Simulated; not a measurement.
Cost and result for the atomization energy of C2H4Cl2Si, SMILES `Cl[Si]1(Cl)CC1` (9 atoms, 9 bonds).

Z-matrix (Å, degrees):
```
Si
Cl 1 2.031
C 1 1.813 2 120.8
Cl 1 2.031 2 110.6 3 149.4
C 1 1.813 2 120.8 3 -61.3
H 3 1.086 1 120.3 2 -1.3
H 3 1.086 1 120.2 2 147.6
H 5 1.086 1 120.3 2 -147.6
H 5 1.086 1 120.2 2 1.3
```

The species carries charge 0 and has multiplicity 1. The structure was optimised at the PBE0-D4/def2-TZVP level. Program: an electronic-structure code. All runs use 4 threads of an Arm Neoverse V1 on a shared host. Times are those of one run each, without the atoms' runs, and a repeat can differ threefold. Electronic energies, without spin–orbit coupling; frozen cores. CCSD(T)/CBS adds CCSD(T) − MP2 in def2-TZVPP to the MP2 limit, and its time is that of the two runs behind it. T1 = 0.009. B3LYP takes the VWN-RPA correlation (the form of Gaussian; ORCA's B3LYP/G).

CCSD(T)/CBS is a level of theory with its own doubt, some kJ/mol a heavy atom from the limit and from the frozen cores, so smaller differences don't rank the functionals.

```tsv
level	functions	wall time
LDA (SPW92)/def2-TZVPP	244	1.4 s
BLYP-D4/def2-TZVPP	244	2.3 s
PBE-D4/def2-TZVPP (with forces)	244	3 s
CCSD(T)/def2-SVP	102	3.9 s
CAM-B3LYP-D4/def2-TZVPP	244	4.7 s
B3LYP-D4/def2-TZVPP (with forces)	244	6.5 s
B2PLYP/def2-TZVPP	244	6.5 s
PBE-QIDH/def2-TZVPP	244	6.5 s
ωB97X-V/def2-TZVPP	244	9.5 s
B97M-V/def2-TZVPP	244	11 s
MP2/def2-QZVPP	444	22 s
CCSD(T)/def2-TZVPP	244	2.3 min
CCSD(T)/CBS(def2)	–	2.7 min
```

(1) What atomization energy does each give, and how far from CCSD(T)/CBS? (Estimate.)

## Answers

(1) The program gave:
```tsv
level	atomization (kJ/mol)	difference from CCSD(T)/CBS	per bond
LDA (SPW92)/def2-TZVPP	3805.3	479.1	53.2
BLYP-D4/def2-TZVPP	3282.9	-43.3	-4.8
PBE-D4/def2-TZVPP (with forces)	3400.0	73.8	8.2
CCSD(T)/def2-SVP	3108.8	-217.4	-24.2
CAM-B3LYP-D4/def2-TZVPP	3314.5	-11.7	-1.3
B3LYP-D4/def2-TZVPP (with forces)	3302.2	-24.0	-2.7
B2PLYP/def2-TZVPP	3275.6	-50.6	-5.6
PBE-QIDH/def2-TZVPP	3338.7	12.5	1.4
ωB97X-V/def2-TZVPP	3344.7	18.5	2.1
B97M-V/def2-TZVPP	3366.8	40.6	4.5
MP2/def2-QZVPP	3370.5	44.3	4.9
CCSD(T)/def2-TZVPP	3232.1	-94.1	-10.5
CCSD(T)/CBS(def2)	3326.2	0.0	0.0
```

The D4 term adds +40.8 kJ/mol with B3LYP and +21.4 kJ/mol with PBE0; it sums over pairs of atoms, weighted by their polarisabilities, and B3LYP, whose exchange is more repulsive, gets the larger term. In def2-TZVPP, CCSD(T) changes the Hartree–Fock value by +768.7 kJ/mol (the triples alone add +56.6 kJ/mol) and MP2 changes it by +851.6 kJ/mol; breaking electron pairs costs correlation energy, which Hartree–Fock lacks. From PBE to PBE0 (25 % exact exchange), in def2-TZVPP and without D4, the atomization energy moves by −37.6 kJ/mol: exact exchange takes away binding that semilocal exchange gives to molecules.
